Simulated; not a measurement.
Values are calculated unless marked as measured or tabulated.
All-electron atom: Se4+ in [Ne] 3s2 3p5 3d10 4s2 4p1 (not the ground configuration).

Level of theory: Dirac Kohn-Sham, BLYP, spin-unpolarised, spherical densities, finite nucleus; open shells fill j = l - 1/2 first; Fermi nuclear charge, rms radius 4.14 fm (a radial shooting solver on a logarithmic mesh with Libxc functionals).

Energy parts (hartree):
part                       energy
total                 -2420.86385
kinetic                2479.34594
electron-nucleus      -5775.14648
Hartree                 960.97219
exchange-correlation    -86.03550

Orbitals (lengths in bohr, moments of r in powers of bohr; r(max) is where P^2 peaks):
orbital  occ.  eigenvalue (hartree)      <r>   r(max)       <r^4>
1s1/2       2             -462.2323  0.04408  0.02879  0.00001762
2s1/2       2             -61.60659   0.1956   0.1645    0.003537
2p1/2       2             -55.56357   0.1684   0.1294    0.002446
2p3/2       4             -54.02467   0.1722   0.1326    0.002633
3s1/2       2             -10.23639   0.5688   0.5003      0.2194
3p1/2       2              -8.15844   0.5747   0.4918      0.2521
3p3/2       3              -7.93630   0.5848   0.5002      0.2696
3d3/2       4              -4.33914   0.6019   0.4447      0.4191
3d5/2       6              -4.30405   0.6055   0.4472      0.4289
4s1/2       2              -2.42028    1.537    1.378       10.58
4p1/2       1              -1.91064    1.709    1.513       16.68
4p3/2       0              -1.88284    1.731    1.534       17.54

The highest occupied level is 4p1/2 at -51.991 eV. Summed over all electrons, <r^2> = 16.17 bohr^2, which gives a Langevin (diamagnetic) susceptibility term of -12.8 x 10^-6 cm^3/mol. The density falls to 0.001 e/bohr^3 at r = 3.08 bohr.

Timing: the run behind this took 0.11 s on one thread (processor not recorded).
